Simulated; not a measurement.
The numbers below are computed, except where a source is named.
Pm, 61 electrons, occupied as [Kr] 4d10 4f6 5s1 5p6 6s2 (not the ground configuration). Code: a radial shooting solver on a logarithmic mesh with Libxc functionals. Model: scalar-relativistic Kohn-Sham, PBEsol, spin-polarised, spherical densities, finite nucleus; open shells are filled with parallel spins first (spin-orbit coupling, left out, can overturn this in heavy ions); Fermi nuclear charge, rms radius 4.962 fm.

Local quantities along the radius. ELF = 1/(1 + alpha^2) is the electron localisation function; alpha = (tau - tau_W)/tau_unif compares the Pauli kinetic energy density with that of the uniform gas (summed over spins). tau is taken from the large components.

```
   r/bohr * ELF (the largest magnitude, 0.999, reaches the edge; | marks zero)
0.0009565 |                                                      *
 0.001122 |                                                      *
 0.001307 |                                                      *
 0.001533 |                                                      *
 0.001785 |                                                      *
 0.002078 |                                                      *
 0.002439 |                                                      *
 0.002839 |                                                      *
 0.003332 |                                                      *
 0.003879 |                                                      *
 0.004516 |                                                      *
 0.005299 |                                                      *
 0.006169 |                                                      *
 0.007239 |                                                      *
 0.008428 |                                                      *
 0.009811 |                                                     *
  0.01151 |                                                     *
   0.0134 |                                                    *
  0.01573 |                                                  *
  0.01831 |                                             *
  0.02132 |                                      *
  0.02502 |                           *
  0.02912 |                    *
  0.03418 |                 *
  0.03979 |                   *
  0.04632 |                          *
  0.05436 |                                  *
  0.06328 |                                       *
  0.07426 |                                        *
  0.08645 |                                    *
   0.1006 |                            *
   0.1181 |                   *
   0.1375 |                  *
   0.1601 |                         *
   0.1878 |                                   *
   0.2187 |                                        *
   0.2566 |                                      *
   0.2987 |                           *
   0.3478 |             *
   0.4081 |             *
   0.4751 |                           *
   0.5575 |                                      *
   0.6491 |                                       *
   0.7556 |                                  *
   0.8867 |                       *
    1.032 |                *
    1.211 |                  *
     1.41 |                         *
    1.642 |                              *
    1.927 |                           *
    2.243 |                  *
    2.632 |        *
    3.064 |      *
    3.567 |          *
    4.186 |                           *
    4.873 |                                           *
    5.719 |                                                 *
    6.658 |                                                  *
    7.751 |                                                 *
    9.096 |                                         *
    10.59 |                      *
    12.43 |   *
```

On this mesh the ELF has minima near r = 0.034, 0.14, 0.41, 1.0, 3.1 bohr, which separate the shells, and maxima near 0.074 (0.74), 0.22 (0.74), 0.65 (0.73), 1.6 (0.56), 6.7 (0.93).

Cost: the calculation behind this needed 0.27 s on one thread of Arm Neoverse V2. The host was shared with other jobs.
